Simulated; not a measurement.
Reactions of `FB(F)C[SiH3]`.

Computed with an electronic-structure code on PBE0-D4/def2-TZVP structures; ΔE is electronic, products minus reactants. CBS: MP2 limit from def2 TZ/QZ plus the TZ coupled-cluster correction, frozen cores. This one scheme is used for every species. Functionals use def2-TZVPP. def2 core potentials past Kr. For Ga, Se, Sn outer-core shells are correlated without core-valence functions, which leaves a few kJ/mol of doubt a bond. Scalar relativity is left out up to krypton. One conformer a species, not always the lowest.

| reaction | CCSD(T)/CBS(def2) (kJ/mol) |
| --- | --- |
| `FB(F)C[SiH3]` + CH₃SH → `CSB(F)F` + `C[SiH3]` | -44 |
| `FB(F)C[SiH3]` + `[OH][Sn]([OH])([OH])[Cl]` → `FB(Cl)C[SiH3]` + `[OH][Sn]([OH])([OH])[F]` | 95 |
| `FB(F)C[SiH3]` + `C[SeH]` → `C[Se]B(F)F` + `C[SiH3]` | -38 |
| `FB(F)C[SiH3]` + `C#CS` → `C#CS[SiH3]` + `CB(F)F` | -56 |
| `FB(F)C[SiH3]` + `FC[SiH2][SiH3]` → `FC[SiH]([SiH3])[SiH3]` + `CB(F)F` | -3 |
| `FB(F)C[SiH3]` + `OCF` → `FCOC[SiH3]` + `FBF` | ? |
| `FB(F)C[SiH3]` + `CNC=N` → `CNB(F)F` + `N=CC[SiH3]` | -66 |
| `FB(F)C[SiH3]` + `O[SiH2]O` → `O[SiH2]OC[SiH3]` + `FBF` | ? |
| `FB(F)C[SiH3]` + `[F][GaH2]` → boron trifluoride + `[SiH3][CH2][GaH2]` | -23 |
| `FB(F)C[SiH3]` + `CO[SiH](Cl)C#N` → `FB(Cl)C[SiH3]` + `CO[SiH](F)C#N` | ? |

Q: Fill in the missing values. (Estimate.)

A: the program gave: `FB(F)C[SiH3]` + `OCF` → `FCOC[SiH3]` + `FBF`: +122.3 kJ/mol; `FB(F)C[SiH3]` + `O[SiH2]O` → `O[SiH2]OC[SiH3]` + `FBF`: +140.0 kJ/mol; `FB(F)C[SiH3]` + `CO[SiH](Cl)C#N` → `FB(Cl)C[SiH3]` + `CO[SiH](F)C#N`: +14.0 kJ/mol.

Largest T1 diagnostic: 0.015, for `[OH][Sn]([OH])([OH])[F]`.

Wall-clock times of runs on species here (4 to 14 atoms): PBE0-D4/def2-TZVPP single point (27 runs), 0.35 to 4.6 s each on 2 to 4 threads, plus one NVIDIA H100 GPU for one of the runs; CCSD(T)/def2-TZVPP single point (27 runs), 1.4 s to 5.6 min each on 2 to 4 threads, plus one NVIDIA H100 GPU for 2 of the runs. They ran on various AMD EPYC, Arm Neoverse and Intel Xeon processors (where recorded). Some hosts and some GPUs were shared, so the times are rough. The program was a development build.
